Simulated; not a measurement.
Reactions of C2H7AlOSi, SMILES `[OH][Al]1[CH2][CH]1[SiH3]`.

Calculated with an electronic-structure code (gas phase, PBE0-D4/def2-TZVP geometries, no zero-point term in ΔE). CCSD(T)/CBS is the MP2 limit (def2-TZVPP, def2-QZVPP) plus CCSD(T) − MP2 in def2-TZVPP, frozen cores. This one scheme is used for every species. DFT in def2-TZVPP. For Br, Ge outer-core shells are correlated without core-valence functions, which leaves a few kJ/mol of doubt a bond. Scalar relativity is left out up to krypton. One conformer a species, not always the lowest. Close contacts that the SMILES don't draw, and that count in the energies: H···Al 1.90 Å in `[OH][Al]1[CH2][CH]1[SiH3]`.

```tsv
reaction	MP2/CBS(def2) (eV)	B2PLYP (eV)	PBE0-D4 (eV)
`[OH][Al]1[CH2][CH]1[SiH3]` + `[OH][GeH2][F]` → `[F][GeH2][O][SiH3]` + `[OH][Al]1[CH2][CH2]1`	-0.70	-0.84	-0.56
`[OH][Al]1[CH2][CH]1[SiH3]` + `CO[SiH](O)Br` → `CO[SiH](Br)O[SiH3]` + `[OH][Al]1[CH2][CH2]1`	-0.75	-0.88	-0.61
`[OH][Al]1[CH2][CH]1[SiH3]` → `O/C=[C](\[AlH2])[SiH3]`	1.24	0.93	1.06
`[OH][Al]1[CH2][CH]1[SiH3]` → `O[SiH]1C[CH2][AlH]1`	-0.15	-0.26	-0.31
`[OH][Al]1[CH2][CH]1[SiH3]` → `[SiH3][Al]1[CH2]C[O]1`	-0.01	-0.29	-0.28
`[OH][Al]1[CH2][CH]1[SiH3]` → `[CH2]1OC[SiH2][AlH]1`	1.84	1.52	1.40
`[OH][Al]1[CH2][CH]1[SiH3]` + H–F → `[OH][Al]1[CH2][CH]1F` + SiH₄	1.46	1.05	1.25
`[OH][Al]1[CH2][CH]1[SiH3]` + `[OH][Ge][Cl]` → `[SiH3][O][Ge][Cl]` + `[OH][Al]1[CH2][CH2]1`	-0.67	-0.80	-0.53
`[OH][Al]1[CH2][CH]1[SiH3]` → `[CH2]1O[SiH2][CH2][AlH]1`	-0.51	-0.66	-0.60
`[OH][Al]1[CH2][CH]1[SiH3]` + H₂ → `[OH][Al]1[CH2][CH2]1` + SiH₄	0.20	-0.07	0.15
```

Give the CCSD(T)/CBS values in the same order. (Estimate.)

Computed: -0.73, -0.78, 1.07, -0.25, -0.19, 1.58, 1.28, -0.70, -0.60, 0.09 eV.

Largest T1 diagnostic: 0.014, for `[SiH3][Al]1[CH2]C[O]1`.

Wall times of runs on species here (2 to 13 atoms): PBE0-D4/def2-TZVPP single point (17 runs), 0.05 to 7 s each on 2 to 4 threads, plus one NVIDIA H100 GPU for one of the runs; PBE0-D4/def2-TZVP vibrational analysis (11 runs), 0.15 s to 5.2 min each on 2 to 4 threads. They ran on various AMD EPYC, Arm Neoverse and Intel Xeon processors (where recorded). Some hosts and some GPUs were shared with other jobs. The program was a development build.
